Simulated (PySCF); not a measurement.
# Computed properties of B(H)2(Cl)(OH2) (BClH4O), SMILES BCl.O (of its parts, which are bonded in the computed structure), neutral, multiplicity 1

B(H)2(Cl)(OH2) (BClH₄O), SMILES ClB.O (of its parts, which are bonded in the computed structure), neutral, multiplicity 1. The structure is a stationary point at B3LYP-D3(BJ)/def2-TZVP. Other conformers were not sampled. All values are computed for the isolated molecule unless a solvent is named; none is compared with measurement here.

**Structure.** The optimised structure has Cs symmetry. All 15 harmonic modes at B3LYP-D3(BJ)/def2-TZVP (PySCF) are real, so it is a minimum.

**Vibrations.** The strongest infrared lines (harmonic, unscaled, degenerate partners summed) lie at 766 cm⁻¹ (227 km/mol, H 62 %, B 23 %, O 12 %), 1124 cm⁻¹ (186 km/mol, H 87 %, B 11 %), 461 cm⁻¹ (177 km/mol, B 59 %, O 34 %). The softest mode is at 152 cm⁻¹ and the zero-point energy is 30.8 kcal/mol.

**Electronic structure.** HF/def2-TZVPD (PySCF) places the frontier levels at -11.02 and 0.84 eV, a gap of 11.86 eV, and gives a dipole moment of 4.42 D and a mean polarisability of 37.0 bohr³.

**Excitations.** TDA-PBE0/def2-SVPD (PySCF) has S1 at 5.82 eV (213 nm, f = 0.002, weak); the most intense of the 10 singlets computed lies at 6.73 eV (f = 0.09). T1 (TDA) is at 5.72 eV, 0.10 eV under S1. No vertical singlet excitation falls in the visible range (under 3.1 eV).

**NMR.** GIAO shifts at KT2/pcSseg-2 (PySCF) (non-relativistic, atoms alike by connectivity averaged): ¹H from 3.4 to 4.2 ppm against TMS; ¹¹B at 0.6 ppm against BF3. Without spin–orbit terms, shifts of atoms bonded to Cl or Br come out too high.
